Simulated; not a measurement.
Two isomers of CH7FGeSi: A = `F[SiH2][CH2][GeH3]`, B = `[F][GeH2][CH2][SiH3]`.

Computed with an electronic-structure code on PBE0-D4/def2-TZVP structures; ΔE is electronic, products minus reactants. CCSD(T)/CBS is the MP2 limit (def2-TZVPP, def2-QZVPP) plus CCSD(T) − MP2 in def2-TZVPP, frozen cores. DFT in def2-TZVPP. B3LYP here is the variant with VWN-RPA as its local correlation; programs differ in this. For Ge outer-core shells are correlated without core-valence functions, which leaves a few kJ/mol of doubt a bond. Scalar relativity is left out up to krypton. One conformer a species, not always the lowest.

(1) Which is lower in electronic energy at CCSD(T)/CBS, and by how much? (Estimate.)

(2) Give E(B) − E(A) in kJ/mol with B2PLYP, MP2/def2-TZVPP, r2SCAN-D4, CCSD(T)/def2-TZVPP, B3LYP, CCSD/def2-TZVPP, ωB97M-V. (Best estimate.)

Largest T1 diagnostic: 0.011.

## Answers

(1) The program gave: A, by 77.2 kJ/mol.

(2) Computed: B2PLYP 73.2, MP2/def2-TZVPP 75.4, r2SCAN-D4 73.0, CCSD(T)/def2-TZVPP 73.7, B3LYP 72.4, CCSD/def2-TZVPP 74.6, ωB97M-V 73.3. None reverses the order clearly.

From PBE to PBE0 (25 % exact exchange), in def2-TZVPP and without D4, E(B) − E(A) moves by +3.6 kJ/mol.

Wall times of runs on species here (11 atoms): PBE0-D4/def2-TZVPP single point (2 runs), 1.9 to 2.7 s each; B97M-V/def2-TZVPP single point, 7 s; PBE0-D4/def2-TZVP relaxation (2 runs), 17 to 27 s each; PBE0-D4/def2-TZVP vibrational analysis, 2.2 min. They ran on 4 threads of Intel Xeon 6975P-C (where recorded). Some hosts were shared, so the times are rough. The program was a development build.
